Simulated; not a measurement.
Species: the uranium ion U+. Configuration: [Rn] 5f4 6d1 (not the ground configuration).

Method: scalar-relativistic Kohn-Sham, r2SCAN, spin-polarised, spherical densities, finite nucleus; open shells are filled with parallel spins first (spin-orbit coupling, left out, can overturn this in heavy ions); meta-GGA in the generalised Kohn-Sham scheme; Fermi nuclear charge, rms radius 5.8571 fm; computed with a radial shooting solver on a logarithmic mesh with Libxc functionals.

Energy parts (eV):
part                       energy
total                  -760953.04
kinetic                 893713.90
electron-nucleus      -1925025.12
Hartree                 283210.55
exchange-correlation    -12852.37

Orbitals (lengths in bohr, moments of r in powers of bohr; <r^-3> diverges for s and p1/2; r(max) is where P^2 peaks):
[
 {"orbital": "1s down", "occ.": "1", "eigenvalue (eV)": "-116051.6", "<1/r>": "122.6", "r(max)": "0.008129", "<r^2>": "0.0002620", "<r^-3>": "-"},
 {"orbital": "1s up", "occ.": "1", "eigenvalue (eV)": "-116051.6", "<1/r>": "122.6", "r(max)": "0.008129", "<r^2>": "0.0002620", "<r^-3>": "-"},
 {"orbital": "2s up", "occ.": "1", "eigenvalue (eV)": "-21736.90", "<1/r>": "28.91", "r(max)": "0.04830", "<r^2>": "0.003912", "<r^-3>": "-"},
 {"orbital": "2s down", "occ.": "1", "eigenvalue (eV)": "-21736.89", "<1/r>": "28.91", "r(max)": "0.04830", "<r^2>": "0.003912", "<r^-3>": "-"},
 {"orbital": "2p up", "occ.": "3", "eigenvalue (eV)": "-18068.46", "<1/r>": "24.15", "r(max)": "0.04127", "<r^2>": "0.003497", "<r^-3>": "47520"},
 {"orbital": "2p down", "occ.": "3", "eigenvalue (eV)": "-18068.46", "<1/r>": "24.15", "r(max)": "0.04127", "<r^2>": "0.003497", "<r^-3>": "47520"},
 {"orbital": "3s up", "occ.": "1", "eigenvalue (eV)": "-5503.625", "<1/r>": "10.67", "r(max)": "0.1366", "<r^2>": "0.02502", "<r^-3>": "-"},
 {"orbital": "3s down", "occ.": "1", "eigenvalue (eV)": "-5503.190", "<1/r>": "10.67", "r(max)": "0.1366", "<r^2>": "0.02502", "<r^-3>": "-"},
 {"orbital": "3p up", "occ.": "3", "eigenvalue (eV)": "-4481.385", "<1/r>": "9.328", "r(max)": "0.1394", "<r^2>": "0.02684", "<r^-3>": "11550"},
 {"orbital": "3p down", "occ.": "3", "eigenvalue (eV)": "-4480.934", "<1/r>": "9.329", "r(max)": "0.1394", "<r^2>": "0.02683", "<r^-3>": "11550"},
 {"orbital": "3d up", "occ.": "5", "eigenvalue (eV)": "-3589.530", "<1/r>": "8.645", "r(max)": "0.1141", "<r^2>": "0.02238", "<r^-3>": "1280"},
 {"orbital": "3d down", "occ.": "5", "eigenvalue (eV)": "-3589.184", "<1/r>": "8.645", "r(max)": "0.1141", "<r^2>": "0.02238", "<r^-3>": "1280"},
 {"orbital": "4s up", "occ.": "1", "eigenvalue (eV)": "-1411.401", "<1/r>": "4.649", "r(max)": "0.3044", "<r^2>": "0.1156", "<r^-3>": "-"},
 {"orbital": "4s down", "occ.": "1", "eigenvalue (eV)": "-1411.177", "<1/r>": "4.648", "r(max)": "0.3044", "<r^2>": "0.1156", "<r^-3>": "-"},
 {"orbital": "4p up", "occ.": "3", "eigenvalue (eV)": "-1076.184", "<1/r>": "4.098", "r(max)": "0.3251", "<r^2>": "0.1347", "<r^-3>": "3035"},
 {"orbital": "4p down", "occ.": "3", "eigenvalue (eV)": "-1076.033", "<1/r>": "4.097", "r(max)": "0.3251", "<r^2>": "0.1348", "<r^-3>": "3033"},
 {"orbital": "4d up", "occ.": "5", "eigenvalue (eV)": "-736.1885", "<1/r>": "3.699", "r(max)": "0.3283", "<r^2>": "0.1473", "<r^-3>": "306.9"},
 {"orbital": "4d down", "occ.": "5", "eigenvalue (eV)": "-736.0070", "<1/r>": "3.698", "r(max)": "0.3284", "<r^2>": "0.1473", "<r^-3>": "306.8"},
 {"orbital": "4f up", "occ.": "7", "eigenvalue (eV)": "-376.4653", "<1/r>": "3.351", "r(max)": "0.2861", "<r^2>": "0.1474", "<r^-3>": "68.33"},
 {"orbital": "4f down", "occ.": "7", "eigenvalue (eV)": "-376.0903", "<1/r>": "3.351", "r(max)": "0.2862", "<r^2>": "0.1473", "<r^-3>": "68.32"},
 {"orbital": "5s up", "occ.": "1", "eigenvalue (eV)": "-315.3886", "<1/r>": "2.081", "r(max)": "0.6350", "<r^2>": "0.5017", "<r^-3>": "-"},
 {"orbital": "5s down", "occ.": "1", "eigenvalue (eV)": "-314.0596", "<1/r>": "2.087", "r(max)": "0.6340", "<r^2>": "0.4994", "<r^-3>": "-"},
 {"orbital": "5p up", "occ.": "3", "eigenvalue (eV)": "-212.4849", "<1/r>": "1.798", "r(max)": "0.7047", "<r^2>": "0.6374", "<r^-3>": "703.3"},
 {"orbital": "5p down", "occ.": "3", "eigenvalue (eV)": "-210.5729", "<1/r>": "1.805", "r(max)": "0.7032", "<r^2>": "0.6337", "<r^-3>": "710.3"},
 {"orbital": "5d up", "occ.": "5", "eigenvalue (eV)": "-102.6615", "<1/r>": "1.489", "r(max)": "0.7973", "<r^2>": "0.8950", "<r^-3>": "57.95"},
 {"orbital": "5d down", "occ.": "5", "eigenvalue (eV)": "-100.1341", "<1/r>": "1.497", "r(max)": "0.7951", "<r^2>": "0.8893", "<r^-3>": "58.73"},
 {"orbital": "6s up", "occ.": "1", "eigenvalue (eV)": "-51.9224", "<1/r>": "0.8822", "r(max)": "1.361", "<r^2>": "2.492", "<r^-3>": "-"},
 {"orbital": "6s down", "occ.": "1", "eigenvalue (eV)": "-49.3132", "<1/r>": "0.8739", "r(max)": "1.365", "<r^2>": "2.535", "<r^-3>": "-"},
 {"orbital": "6p up", "occ.": "3", "eigenvalue (eV)": "-27.5820", "<1/r>": "0.6970", "r(max)": "1.632", "<r^2>": "3.851", "<r^-3>": "108.9"},
 {"orbital": "6p down", "occ.": "3", "eigenvalue (eV)": "-25.3554", "<1/r>": "0.6901", "r(max)": "1.638", "<r^2>": "3.909", "<r^-3>": "105.7"},
 {"orbital": "6d up", "occ.": "1", "eigenvalue (eV)": "-6.4983", "<1/r>": "0.4067", "r(max)": "2.440", "<r^2>": "11.65", "<r^-3>": "3.725"},
 {"orbital": "5f up", "occ.": "4", "eigenvalue (eV)": "-6.1163", "<1/r>": "0.8679", "r(max)": "1.077", "<r^2>": "3.314", "<r^-3>": "4.943"},
 {"orbital": "5f down", "occ.": "0", "eigenvalue (eV)": "-3.1526", "<1/r>": "0.8593", "r(max)": "1.072", "<r^2>": "3.679", "<r^-3>": "4.906"}
]

The highest occupied level is 5f up at -6.116 eV. The density falls to 0.001 e/bohr^3 at r = 4.36 bohr. Summed over all electrons, <r^2> = 72.00 bohr^2, which gives a Langevin (diamagnetic) susceptibility term of -57 x 10^-6 cm^3/mol.

Run time: the run behind this took 0.31 s of wall time on one thread (processor not recorded).
